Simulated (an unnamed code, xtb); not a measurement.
Isomers of C6H6ClFO in order of energy

9 gas-phase structures of C6H6ClFO, from a drawn sample of its isomers (lower ones may exist). Each was relaxed with GFN2-xTB; where two conformers were screened, the lower at r2SCAN-D4/def2-SVP is listed:

A. `O=C1C=CC[C@](F)(Cl)C1`, a singlet
B. `C[C@@]1(F)C(=O)C=C[C@@H]1Cl`, a singlet
C. `O=C1C[C@@]2(CF)[C@H](Cl)[C@@H]12`, a singlet
D. `O=C1CC[C@]2(F)[C@H](Cl)[C@H]12`, a singlet
E. `O=C/C=C1\CC[C@]1(F)Cl`, a singlet
F. `C=C/C(F)=C(/C)C(=O)Cl`, a singlet
G. `FCC1=CCC=C(Cl)O1`, a singlet
H. `C[C@@]1(F)C(=O)C=C[C@H]1Cl`, a singlet
I. `C=C/C(C)=C(\Cl)C(=O)F`, a singlet

Make a reasoned guess at their ranking by r2SCAN-D4/def2-SVP single-point energy.

Calculated order at r2SCAN-D4/def2-SVP: A (0.0), H (36.5), B (42.6), F (47.3), I (52.2), D (64.8), G (115.9), E (138.3), C (164.5) kJ/mol.

Energies above the lowest of each column, in kJ/mol; the last columns are at B3LYP/def2-SVP geometries and were run for some of them only (a dash: not run or not comparable):

| structure | GFN2-xTB | HF/STO-3G | r2SCAN-D4/def2-SVP | B3LYP/def2-SVP | CCSD(T)/def2-SVP + ΔMP2/def2-TZVPP |
| --- | --- | --- | --- | --- | --- |
| A | 0.0 | 0.0 | 0.0 | 0.0 | 0.0 |
| H | 26.5 | 29.2 | 36.5 | 32.0 | 25.9 |
| B | 37.5 | 29.7 | 42.6 | 38.5 | 32.5 |
| F | 71.3 | 162.7 | 47.3 | 36.2 | 65.8 |
| I | 73.8 | 180.0 | 52.2 | 40.4 | 54.5 |
| D | 5.6 | 14.7 | 64.8 | – | – |
| G | 23.9 | 70.5 | 115.9 | – | – |
| E | 100.4 | 125.3 | 138.3 | – | – |
| C | 92.4 | 150.4 | 164.5 | – | – |

Every level run on A puts it lowest or level with the lowest. CCSD(T)/def2-SVP + ΔMP2/def2-TZVPP orders those it was run on as A (0.0), H (25.9), B (32.5), I (54.5), F (65.8) kJ/mol. Some further structures that were screened fall inside this span and aren't listed. Flexible structures stand in one conformer each, not always the lowest. I keeps a small imaginary mode. Frequencies (GFN2-xTB) were run for A, B, F, H, I alone. ΔMP2 is the change of the MP2 energy from the smaller to the larger basis.

Over these structures GFN2-xTB departs from r2SCAN-D4/def2-SVP by 35.3 kJ/mol on average once a common shift is removed. The r2SCAN-D4/def2-SVP energy: about 2.7 s on a shared host. (unnamed code, xtb 6.7.1.)

Hardware for the timed runs behind this: 4 threads of Arm Neoverse V1. The machines were shared, and the unnamed code was a development build.
